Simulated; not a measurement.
## Ligand exchange: CHCl2I + BHBr2 → CH2ClI + BBr2Cl

Species: CHCl2I (dichloroiodomethane) `ClC(Cl)I`, singlet; BHBr2 `BrBBr`, singlet; CH2ClI (chloroiodomethane) `ClCI`, singlet; BBr2Cl (dibromo(chloro)borane) `ClB(Br)Br`, singlet. The partners trade Cl for H: C–Cl and B–H bonds give way to C–H and B–Cl.

Shapes, held fixed at every level: PBE0-D4/def2-TZVP. Programs: an electronic-structure code. The zero-point and thermal change to 298 K, harmonic and unscaled (PBE0-D4/def2-TZVP), is +5.8 kJ/mol.

(1) Estimate ΔH(298 K) of this reaction.

## Answers

(1) The highest level, CCSD(T)/def2-TZVPP, gives ΔH(298 K) = -152.3 kJ/mol; the levels span -170.3 to -149.6. The column of differences is taken from that level and isn't an error. No measured value is set beside it here. For atoms past krypton def2 sets carry core potentials with scalar relativity. Relativity is left out for Br. Outer-core shells of Br, I are correlated, in sets that cover them unevenly.

| level | kind | ΔH(298 K) (kJ/mol) | less CCSD(T)/def2-TZVPP |
| --- | --- | --- | --- |
| SPW92/def2-TZVPP | LDA | -149.6 | +2.7 |
| r2SCAN-D4/def2-TZVPP | meta-GGA | -154.7 | -2.4 |
| BHLYP-D4/def2-TZVPP | global hybrid | -155.1 | -2.8 |
| wB97M-V/def2-TZVPP | range-separated hybrid | -152.8 | -0.5 |
| MP2/def2-SVP | perturbation theory | -170.3 | -18.0 |
| CCSD/def2-TZVPP | coupled cluster or CI | -153.9 | -1.6 |
| CCSD(T)/def2-TZVPP | coupled cluster or CI | -152.3 | 0.0 |

Cost: 28 timed runs behind this (inputs of 4 to 5 atoms) needed 0.5 to 50 s of wall time each (median 3 s), on 2 to 4 threads of Arm Neoverse V1 or Arm Neoverse V2 (where recorded). Of these: CCSD(T)/def2-SVP single point (4 runs), 0.8 to 2.2 s each; PBE0-D4/def2-TZVP vibrational analysis (4 runs), 16 to 50 s each. Each time covers all that its run computed. Some hosts were shared, so the times are rough. The program was a development build.
